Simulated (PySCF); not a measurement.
Isomers of C3H15NSi3, one GFN2-xTB conformer each. Single-point energies are computed at PBE0/pcSseg-1 (PySCF, gas phase, no added dispersion term), electronic only.

```
                       SMILES  GFN2-xTB relative energy (kJ/mol)
     C[SiH2]C(N[SiH3])[SiH2]C                              104.2
  C[Si@H](C[SiH3])[Si@@H](C)N                              150.0
     CC[SiH2]CN([SiH3])[SiH3]                                0.0
     [SiH3]NCCC([SiH3])[SiH3]                               60.5
CN[SiH2][C@@H]([SiH3])[SiH2]C                              108.3
    CNC[Si@@H]([SiH3])[SiH2]C                              235.7
     CN(C)C[SiH2][SiH2][SiH3]                              190.3
   CC(C)[Si](N)([SiH3])[SiH3]                              138.3
 C[Si@@H](N)[Si@@H](C)C[SiH3]                              153.2
     CN[SiH2]CC([SiH3])[SiH3]                              102.7
```

Conformers: `[CH3:1][SiH2:2][CH:3]([NH:4][SiH3:5])[SiH2:6][CH3:7]` with C1–Si2–C3–N4 54°, Si2–C3–N4–Si5 -136°, Si2–C3–Si6–C7 61°; `[CH3:1][Si@H:2]([CH2:3][SiH3:4])[Si@@H:5]([CH3:6])[NH2:7]` with C1–Si2–C3–Si4 -67°, C1–Si2–Si5–C6 -73°, Si2–Si5–N7–H 54° and -167°; `[CH3:1][CH2:2][SiH2:3][CH2:4][N:5]([SiH3:6])[SiH3:7]` with C1–C2–Si3–C4 -174°, C2–Si3–C4–N5 -175°, Si3–C4–N5–Si6 -82°; `[SiH3:1][NH:2][CH2:3][CH2:4][CH:5]([SiH3:6])[SiH3:7]` with Si1–N2–C3–C4 -80°, N2–C3–C4–C5 -175°, C3–C4–C5–Si6 -61°; `[CH3:1][NH:2][SiH2:3][C@@H:4]([SiH3:5])[SiH2:6][CH3:7]` with C1–N2–Si3–C4 -177°, N2–Si3–C4–Si5 54°, Si3–C4–Si6–C7 -63°; `[CH3:1][NH:2][CH2:3][Si@@H:4]([SiH3:5])[SiH2:6][CH3:7]` with C1–N2–C3–Si4 177°, N2–C3–Si4–Si5 -166°, C3–Si4–Si6–C7 -58°; `[CH3:1][N:2]([CH3:3])[CH2:4][SiH2:5][SiH2:6][SiH3:7]` with C1–N2–C4–Si5 -70°, N2–C4–Si5–Si6 -33°, C4–Si5–Si6–Si7 -6°; `[CH3:1][CH:2]([CH3:3])[Si:4]([NH2:5])([SiH3:6])[SiH3:7]` with C1–C2–Si4–N5 -176°, C2–Si4–N5–H 49° and -174°; `[CH3:1][Si@@H:2]([NH2:3])[Si@@H:4]([CH3:5])[CH2:6][SiH3:7]` with C1–Si2–N3–H -46° and 176°, C1–Si2–Si4–C5 -57°, Si2–Si4–C6–Si7 67°; `[CH3:1][NH:2][SiH2:3][CH2:4][CH:5]([SiH3:6])[SiH3:7]` with C1–N2–Si3–C4 55°, N2–Si3–C4–C5 48°, Si3–C4–C5–Si6 -161°.

What does PBE0/pcSseg-1 give for the same structures?

| SMILES | PBE0/pcSseg-1 E (Eh) | PBE0/pcSseg-1 (kJ/mol) | GFN2-xTB (kJ/mol) | point group |
| --- | --- | --- | --- | --- |
| C[Si@@H](N)[Si@@H](C)C[SiH3] | -1045.98814 | 0.0 | 153.2 | C1 |
| C[Si@H](C[SiH3])[Si@@H](C)N | -1045.98801 | 0.3 | 150.0 | C1 |
| CN[SiH2][C@@H]([SiH3])[SiH2]C | -1045.96595 | 58.3 | 108.3 | C1 |
| CC(C)[Si](N)([SiH3])[SiH3] | -1045.95739 | 80.7 | 138.3 | C1 |
| C[SiH2]C(N[SiH3])[SiH2]C | -1045.95160 | 95.9 | 104.2 | C1 |
| CC[SiH2]CN([SiH3])[SiH3] | -1045.94878 | 103.3 | 0.0 | C1 |
| CN[SiH2]CC([SiH3])[SiH3] | -1045.93703 | 134.2 | 102.7 | C1 |
| CNC[Si@@H]([SiH3])[SiH2]C | -1045.92777 | 158.5 | 235.7 | C1 |
| [SiH3]NCCC([SiH3])[SiH3] | -1045.92630 | 162.4 | 60.5 | C1 |
| CN(C)C[SiH2][SiH2][SiH3] | -1045.91069 | 203.3 | 190.3 | C1 |

GFN2-xTB puts CC[SiH2]CN([SiH3])[SiH3] lowest instead; measured from each level's own lowest isomer, the values differ by up to 153.2 kJ/mol (C[Si@@H](N)[Si@@H](C)C[SiH3]: 153.2 against 0.0). As drawn, the lowest has an N–H bond, which the highest lacks. Neighbours about 10 kJ/mol apart or less (C[Si@@H](N)[Si@@H](C)C[SiH3] and C[Si@H](C[SiH3])[Si@@H](C)N; C[SiH2]C(N[SiH3])[SiH2]C and CC[SiH2]CN([SiH3])[SiH3]; CNC[Si@@H]([SiH3])[SiH2]C and [SiH3]NCCC([SiH3])[SiH3]) can change places with a better method, another conformer or zero-point energy. C[Si@@H](N)[Si@@H](C)C[SiH3] and C[Si@H](C[SiH3])[Si@@H](C)N are stereoisomers, 0.3 kJ/mol apart in the conformers taken.

Which frontier levels, dipoles and rotational constants go with these structures?

```json
{"SMILES": "C[Si@@H](N)[Si@@H](C)C[SiH3]", "HOMO (eV, PBE0/pcSseg-1)": "-7.04", "LUMO (eV)": "0.10", "dipole (D)": "1.23", "A, B, C (MHz)": "1733, 794.8, 663.6"}
{"SMILES": "C[Si@H](C[SiH3])[Si@@H](C)N", "HOMO (eV, PBE0/pcSseg-1)": "-7.05", "LUMO (eV)": "0.07", "dipole (D)": "0.51", "A, B, C (MHz)": "1884, 833.3, 711.8"}
{"SMILES": "CN[SiH2][C@@H]([SiH3])[SiH2]C", "HOMO (eV, PBE0/pcSseg-1)": "-6.71", "LUMO (eV)": "0.54", "dipole (D)": "1.21", "A, B, C (MHz)": "2027, 789.8, 650.4"}
{"SMILES": "CC(C)[Si](N)([SiH3])[SiH3]", "HOMO (eV, PBE0/pcSseg-1)": "-6.88", "LUMO (eV)": "-0.39", "dipole (D)": "1.48", "A, B, C (MHz)": "1301, 1116, 885.0"}
{"SMILES": "C[SiH2]C(N[SiH3])[SiH2]C", "HOMO (eV, PBE0/pcSseg-1)": "-6.27", "LUMO (eV)": "0.34", "dipole (D)": "0.42", "A, B, C (MHz)": "1323, 1042, 632.0"}
{"SMILES": "CC[SiH2]CN([SiH3])[SiH3]", "HOMO (eV, PBE0/pcSseg-1)": "-6.51", "LUMO (eV)": "0.11", "dipole (D)": "1.07", "A, B, C (MHz)": "2473, 634.8, 549.1"}
{"SMILES": "CN[SiH2]CC([SiH3])[SiH3]", "HOMO (eV, PBE0/pcSseg-1)": "-6.77", "LUMO (eV)": "0.42", "dipole (D)": "1.66", "A, B, C (MHz)": "1774, 808.0, 673.5"}
{"SMILES": "CNC[Si@@H]([SiH3])[SiH2]C", "HOMO (eV, PBE0/pcSseg-1)": "-6.61", "LUMO (eV)": "-0.33", "dipole (D)": "1.70", "A, B, C (MHz)": "1357, 927.2, 649.7"}
{"SMILES": "[SiH3]NCCC([SiH3])[SiH3]", "HOMO (eV, PBE0/pcSseg-1)": "-6.78", "LUMO (eV)": "0.43", "dipole (D)": "1.12", "A, B, C (MHz)": "2258, 584.3, 516.9"}
{"SMILES": "CN(C)C[SiH2][SiH2][SiH3]", "HOMO (eV, PBE0/pcSseg-1)": "-6.59", "LUMO (eV)": "-0.26", "dipole (D)": "1.99", "A, B, C (MHz)": "1477, 1237, 809.0"}
```

Time and hardware: 10 timed runs behind this (PBE0/pcSseg-1 NMR shielding; inputs of 22 atoms) needed 42 s to 2.2 min of wall time each (median 71 s), on one thread of various Arm Neoverse and Intel Xeon processors. The hosts were shared, so the times are rough.
